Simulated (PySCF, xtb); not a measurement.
In(F)2(Cl)(SH2) (ClF₂H₂InS), SMILES S.[F][In]([F])[Cl] (of its parts, which are bonded in the computed structure), neutral, multiplicity 1.

GFN2-xTB run with xtb 6.7.1 at its own geometry gives an orbital gap of 3.30 eV and a dipole moment of 3.69 D.

Geometry optimised at PBE-D3(BJ)/def2-SVP. The def2 effective core potentials stand for the cores of In; spin–orbit coupling is left out.

Q: What does CAM-B3LYP/def2-TZVP in PySCF give? (The exact figures need the calculation; the answer reports its results.)

A: gap 9.01 eV (levels -10.69 and -1.68 eV), dipole 3.17 D.
